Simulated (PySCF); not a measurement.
## Computed structure and properties of [La(NCS)2]+

System: [La(NCS)2]+ (singlet); start: template (C2v). Method: PySCF 2.14.0, RKS PBE0, La lcecp-1-SVP with ECP46, N def2-SVP, C def2-SVP, S def2-SVP; non-relativistic Hamiltonian with scalar-relativistic core potentials where named; density fitting; no spin-orbit coupling.

Input of the relaxation:

```python
mol = gto.M(atom='''
La     0.00000     0.00000    -0.78558
N      2.22400    -0.00000     0.20972
C      3.31020    -0.00000     0.69582
S      4.77980    -0.00000     1.35352
N     -2.22400     0.00000     0.20972
C     -3.31020     0.00000     0.69582
S     -4.77980     0.00000     1.35352''',
    basis={'La': 'lcecp-1-SVP', 'N': 'def2-SVP', 'C': 'def2-SVP', 'S': 'def2-SVP'},
    ecp={'La': 'lcecp-1-SVP'},
    charge=1, spin=0)
mf = dft.RKS(mol, xc='PBE0')
mf.grids.atom_grid = (50, 194)  # f atoms: unpruned, at least (60, 302)
mf = mf.density_fit()  # fitting sets: La AutoAux, N def2-universal-JKFIT, C def2-universal-JKFIT, S def2-universal-JKFIT
mf.conv_tol = 1e-08; mf.max_cycle = 55
mf.kernel(dm0)  # dm0: converged density of the start geometry
# quasi-Newton relaxation in Cartesian coordinates to a largest gradient under 0.00045 Eh/bohr, steps kept in the point group
```

Run from Python with OMP_NUM_THREADS=2; the lines above give its settings. Where DIIS fails, smearing, a level shift and second-order steps follow.
It took 110 s on 2 threads of Arm Neoverse V1, with other jobs on the host, from the converged density of the start.

Course of the relaxation:

```csv
step,energy above end (eV),largest force component within the symmetry (eV/Å)
0,0.9511,4.059
1,0.4690,1.855
2,0.2137,1.253
3,0.1588,0.527
4,0.1189,0.484
5,0.0497,0.457
6,0.0302,0.218
7,0.0257,0.193
11,0.0038,0.241
12,0.0022,0.231
13,0.0009,0.085
14,0.0003,0.038
15,0.0000,0.029
16,0.0000,0.020
```
(The steps between are left out.)

Relaxed geometry (C2v):

```xyz
7

La    0.0000    0.0000   -1.3369
N     1.7776    0.0000   -0.0446
C     2.6832    0.0000    0.7729
S     3.8475    0.0000    1.8064
N    -1.7776    0.0000   -0.0446
C    -2.6832    0.0000    0.7729
S    -3.8475    0.0000    1.8064
```

```tsv
contact	Å
La1–N2 (NCS)	2.198
La1–N5 (NCS)	2.198
```

On the finer grid (75, 302):

- HOMO: -10.82 eV
- LUMO: -6.74 eV
- Dipole about the centre of mass: 7.90 D
- Set of Mulliken populations of La1 outside the core potential: s 2.10, p 6.07, d 1.23, f 0.07
- D3(BJ) dispersion energy (not in the energies): -0.225 eV

```tsv
atom	Mulliken (e)	Löwdin (e)	spin (e)
La1	1.53	1.30	0.00
N2	-0.36	-0.30	0.00
C3	0.07	-0.08	0.00
S4	0.03	0.23	0.00
N5	-0.36	-0.30	0.00
C6	0.07	-0.08	0.00
S7	0.03	0.23	0.00
```

The large-core potential holds the 4f shell empty.

On the grid (50, 194), as all that follows. Harmonic modes: a minimum within the noise of the softest modes; lowest 24 cm⁻¹ (negative: unstable), highest 2048 cm⁻¹, zero-point energy 0.577 eV.

Taking off one NCS (charge -1, singlet; the rest: singlet) in vacuum, both parts rigid, costs 12.31 eV; the small basis without counterpoise inflates it. Most of it is the attraction of opposite charges; other ways to part are cheaper, and one spin state was tried for the rest.

Rigid scan of NCS along the line from its metal:

```tsv
distance to N2 (Å)	energy (eV)
1.90	1.158
2.00	0.450
2.10	0.098
2.20	0.000
2.30	0.076
2.40	0.269
2.60	0.850
2.90	1.870
3.30	3.075
3.80	4.097
```

One start shape was tried, so this needn't be the lowest isomer.
